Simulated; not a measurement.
cis-Fe(H2O)2(hfac)2 (C₁₀H₆F₁₂FeO₆), relaxed as a quintet with UKS PBE-D4/def2-SVP, starting from the GFN2-xTB geometry. Force threshold 0.03 eV/Å.

Single mean-field runs in def2-SVP are fitted with def2-universal-jkfit.

Start:

Cartesian coordinates in Å:
```
Fe 0.4820 -0.5134 0.3140
O 0.4274 -2.3377 1.8592
H 1.2310 -2.8641 1.8079
H -0.2941 -2.9009 1.5560
O 2.8695 -0.9846 0.2518
H 3.1808 -0.3876 0.9433
H 3.2050 -0.6328 -0.5784
O -1.1427 0.8097 1.0359
C -1.2135 1.7534 1.8387
C -2.6186 2.3513 2.1066
F -3.0087 2.1171 3.3696
F -3.5456 1.8399 1.3019
F -2.6308 3.6819 1.9426
C -0.1769 2.3526 2.5632
C 1.1365 1.9060 2.4235
C 2.1798 2.6415 3.3009
F 3.4117 2.1702 3.0877
F 1.9207 2.4975 4.6073
F 2.2074 3.9564 3.0525
O 1.5730 0.9982 1.6933
H -0.3958 3.1642 3.2362
O -0.5508 -2.2800 -0.7620
C -0.9479 -2.3737 -1.9364
C -1.8936 -3.5591 -2.2536
F -2.1082 -4.3155 -1.1751
F -1.3832 -4.3579 -3.2021
F -3.0856 -3.1439 -2.6971
C -0.6471 -1.5522 -3.0243
C 0.1907 -0.4447 -2.8749
C 0.4277 0.3675 -4.1729
F 1.2748 1.3772 -3.9817
F -0.7124 0.8814 -4.6515
F 0.9416 -0.4025 -5.1445
O 0.7683 -0.0444 -1.8486
H -1.0723 -1.7711 -3.9892
```

Task: Estimate the energy that the relaxation releases and the steps that it takes.

Result: 140.1 kJ/mol, in 33 steps; 3 min on 2 threads of AMD EPYC 7R13 on a shared host and a share (18 GiB) of an NVIDIA H100 80GB HBM3. The force fell under the threshold at step 27, but the optimiser went on and released 0.004 eV more. No frequencies were taken in this run, so the end may be a saddle point.

Task: Does the start keep its bonding and symmetry?

Result: By distances, no bond broke or formed. The bond that changes most is Fe1–O20, from 2.32 to 2.03 Å (atoms count from 1). A close non-bonded pair moves further: H3–O5, from 2.94 to 2.18 Å.

Task: Predict the relaxed structure.

Result: 
```
atom   x (Å)   y (Å)   z (Å)
 Fe1   0.199  -0.411   0.341
  O2   0.093  -1.880   2.024
  H3   1.002  -2.235   1.922
  H4  -0.450  -2.535   1.534
  O5   2.310  -1.394   0.390
  H6   2.653  -0.569   0.809
  H7   2.746  -1.441  -0.482
  O8  -1.312   0.729   0.891
  C9  -1.311   1.744   1.658
 C10  -2.695   2.393   1.841
 F11  -3.556   1.506   2.381
 F12  -3.188   2.781   0.648
 F13  -2.651   3.476   2.648
 C14  -0.193   2.304   2.316
 C15   1.095   1.771   2.171
 C16   2.277   2.426   2.902
 F17   3.233   2.780   2.016
 F18   2.827   1.546   3.769
 F19   1.917   3.525   3.595
 O20   1.426   0.750   1.472
 H21  -0.335   3.187   2.948
 O22  -0.550  -2.120  -0.503
 C23  -0.779  -2.342  -1.741
 C24  -1.463  -3.693  -2.011
 F25  -0.701  -4.699  -1.524
 F26  -1.664  -3.921  -3.325
 F27  -2.658  -3.742  -1.388
 C28  -0.464  -1.501  -2.820
 C29   0.151  -0.246  -2.625
 C30   0.481   0.631  -3.847
 F31   1.817   0.824  -3.923
 F32  -0.108   1.836  -3.733
 F33   0.075   0.071  -5.007
 O34   0.487   0.270  -1.512
 H35  -0.709  -1.824  -3.838
```
Bond lengths: 12 × C–F 1.35 Å; 8 × C–C 1.40 to 1.54 Å; 6 × Fe–O 1.97 to 2.33 Å; 4 × C–O 1.27 to 1.28 Å; 4 × H–O 0.98 to 0.99 Å; 2 × C–H 1.10 Å.
